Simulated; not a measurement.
The numbers below are computed, except where a source is named.
At58+, configuration [Ar] 3d9. Level of theory: scalar-relativistic Kohn-Sham, PBE, spin-unpolarised, spherical densities, point nucleus (a radial shooting solver on a logarithmic mesh with Libxc functionals).

Unscreened Slater integrals over Kohn-Sham orbitals (cm^-1). Empty in this configuration: 4s.

| integral | value |
|---|---|
| F0(3d,3d) | 1353300 |
| F2(3d,3d) | 695940 |
| F4(3d,3d) | 449320 |
| F0(3d,3p) | 1262400 |
| F2(3d,3p) | 606920 |
| G1(3d,3p) | 655100 |
| G3(3d,3p) | 436180 |
| F0(3d,3s) | 1267800 |
| G2(3d,3s) | 523340 |
| F0(3d,2p) | 1721100 |
| F2(3d,2p) | 509510 |
| G1(3d,2p) | 474210 |
| G3(3d,2p) | 272690 |
| F0(3d,4s) | 777750 |
| G2(3d,4s) | 76851 |
| F0(3p,3p) | 1210200 |
| F2(3p,3p) | 604630 |
| F0(3p,3s) | 1212600 |
| G1(3p,3s) | 792140 |
| F0(3p,2p) | 1609800 |
| F2(3p,2p) | 402800 |
| G0(3p,2p) | 162170 |
| G2(3p,2p) | 178090 |
| F0(3p,4s) | 763210 |
| G1(3p,4s) | 80314 |
| F0(3s,3s) | 1217600 |
| F0(3s,2p) | 1594500 |
| G1(3s,2p) | 163140 |
| F0(3s,4s) | 764070 |
| G0(3s,4s) | 61539 |
| F0(2p,2p) | 3414900 |
| F2(2p,2p) | 1606800 |
| F0(2p,4s) | 879390 |
| G1(2p,4s) | 48119 |
| F0(4s,4s) | 623030 |

Derived for the open shells (J is the average intra-shell exchange parameter used in DFT+U). 3d: Racah B = F2/49 - 5 F4/441 = 9109 cm^-1, C = 35 F4/441 = 35660 cm^-1, C/B = 3.91, F4/F2 = 0.646, J = (F2 + F4)/14 = 81800 cm^-1.

Cost: the run behind this took 0.1 s (wall time) on one thread (processor not recorded).
